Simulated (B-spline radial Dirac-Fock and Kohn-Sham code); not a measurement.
How the binding energies of Cf³⁺ add up

System: the Cf³⁺ ion in the configuration 1s2 2s2 2p6 3s2 3p6 3d10 4s2 4p6 4d10 4f14 5s2 5p6 5d10 5f9 6s2 6p6, inside a Watson sphere of charge -3 and radius 2.2 Å (a model of the Madelung potential; inside it an electron's potential energy is raised by 19.6 eV); nuclear rms radius 5.8435 fm (A = 251).

The run's input, task.json:

```json
{"items": [{
  "Z": 98,
  "q": 3,
  "cfg": [[1, 0, 2], [2, 0, 2], [2, 1, 6], [3, 0, 2], [3, 1, 6], [3, 2, 10], [4, 0, 2], [4, 1, 6], [4, 2, 10], [4, 3, 14], [5, 0, 2], [5, 1, 6], [5, 2, 10], [5, 3, 9], [6, 0, 2], [6, 1, 6]],
  "A": 251,
  "rrms": 5.8435,
  "watson": [-3, 2.2],
  "do": ["binding"]
}]}
```

Launch: `python xray_run.py task.json out`

Method: ΔSCF Dirac-Fock with Breit, self-energy and vacuum polarisation, finite nucleus, configuration average. Computed with a B-spline atomic structure program. Correlation and solid-state effects are left out. Energies are counted from the vacuum level.

All terms are in eV, carry their sign (relaxation lowers the binding energy) and add up to the binding energy; ⟨r⟩ is the mean radius of the orbital in the initial state.

| subshell | −ε (Koopmans) | relaxation | Breit | QED | binding energy | ⟨r⟩ (bohr) |
| --- | --- | --- | --- | --- | --- | --- |
| K (1s) | 135985.4 | -111.63 | -599.98 | -321.65 | 134952.1 | 0.012 |
| L1 (2s) | 26236.4 | -67.17 | -77.04 | -55.54 | 26036.7 | 0.051 |
| L2 (2p1/2) | 25332.2 | -73.50 | -127.69 | -6.17 | 25124.9 | 0.041 |
| L3 (2p3/2) | 20060.9 | -66.04 | -64.49 | -7.66 | 19922.8 | 0.052 |
| M1 (3s) | 6853.4 | -38.89 | -15.67 | -13.03 | 6785.8 | 0.133 |
| M2 (3p1/2) | 6440.6 | -40.67 | -26.33 | -1.86 | 6371.7 | 0.125 |
| M3 (3p3/2) | 5194.6 | -36.54 | -12.41 | -2.12 | 5143.5 | 0.145 |
| M4 (3d3/2) | 4554.4 | -40.52 | -11.35 | 0.85 | 4503.4 | 0.125 |
| M5 (3d5/2) | 4313.1 | -39.21 | -7.52 | 0.27 | 4266.6 | 0.130 |
| N1 (4s) | 1864.6 | -19.07 | -3.74 | -3.54 | 1838.3 | 0.289 |
| N2 (4p1/2) | 1673.5 | -19.32 | -6.41 | -0.43 | 1647.3 | 0.286 |
| N3 (4p3/2) | 1334.4 | -17.13 | -2.57 | -0.52 | 1314.2 | 0.323 |
| N4 (4d3/2) | 1032.6 | -17.56 | -2.01 | 0.25 | 1013.3 | 0.317 |
| N5 (4d5/2) | 971.4 | -16.94 | -1.06 | 0.11 | 953.5 | 0.328 |
| N6 (4f5/2) | 573.5 | -18.10 | -0.15 | 0.24 | 555.5 | 0.313 |
| N7 (4f7/2) | 556.9 | -17.75 | 0.27 | 0.18 | 539.6 | 0.318 |
| O1 (5s) | 448.8 | -8.17 | -0.88 | -0.92 | 438.8 | 0.594 |
| O2 (5p1/2) | 368.8 | -7.84 | -1.47 | -0.09 | 359.4 | 0.614 |
| O3 (5p3/2) | 283.3 | -6.56 | -0.49 | -0.11 | 276.2 | 0.690 |
| O4 (5d3/2) | 163.4 | -5.69 | -0.27 | 0.07 | 157.6 | 0.761 |
| O5 (5d5/2) | 150.3 | -5.31 | -0.07 | 0.04 | 145.0 | 0.788 |
| O6,7 (5f) | 20.53 | -2.89 | 0.11 | 0.04 | 17.79 | 1.125 |
| P1 (6s) | 76.17 | -1.54 | -0.17 | -0.19 | 74.27 | 1.310 |
| P2 (6p1/2) | 49.70 | -1.30 | -0.25 | -0.01 | ? | 1.435 |
| P3 (6p3/2) | 34.44 | -0.81 | -0.06 | -0.01 | 33.55 | 1.665 |

Question: Which binding energy belongs in the row of P2 (6p1/2)?

Answer: 48.14 eV, the sum of the terms in that row (to rounding).

For the deepest level, K (1s), the Breit terms make up -0.445 % of the binding energy, QED -0.238 % and orbital relaxation -0.083 %.

Spin-orbit splittings: 2p 5202.1 eV, 3p 1228.2 eV, 3d 236.8 eV, 4p 333.1 eV, 4d 59.80 eV, 4f 15.85 eV, 5p 83.24 eV, 5d 12.57 eV.
